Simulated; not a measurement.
Problem. Species: Es2+. Configuration: [Xe] 4f14 5d10 5f11 6p6 6d2 (not the ground configuration). Calculated with a radial shooting solver on a logarithmic mesh with Libxc functionals: Dirac Kohn-Sham, LDA (Slater exchange, Perdew-Zunger correlation), spin-unpolarised, spherical densities, finite nucleus; open shells fill j = l - 1/2 first; Fermi nuclear charge, rms radius 5.85 fm (estimated from 0.836 A^(1/3) + 0.57 fm).

Spin-orbit splittings of the eigenvalues, e(l+1/2) - e(l-1/2), with zeta = 2 splitting/(2l+1) and mean radii in bohr:

shell  occ.  splitting (eV)  zeta (eV)  <r> j=l-1/2  <r> j=l+1/2
2p        6            5543       3696      0.04026      0.05149
3p        6            1301      867.7       0.1229       0.1430
3d       10           252.3      100.9       0.1227       0.1285
4p        6           351.9      234.6       0.2809       0.3196
4d       10               ?          ?       0.3134       0.3245
4f       14           17.35      4.956       0.3077       0.3130
5p        6           90.84      60.56       0.5959       0.6774
5d       10           13.48      5.391       0.7420       0.7699
5f       11           1.909     0.5455        1.079        1.111
6p        6           14.97      9.981        1.396        1.645
6d        2           1.031     0.4125        2.360        2.479
7p        0           1.999      1.333        3.635        4.159

Estimate the 4d splitting.

Solution. 62.85 eV (zeta = 25.14 eV).

The calculation behind this took 0.22 s (wall time) on one thread (processor not recorded).
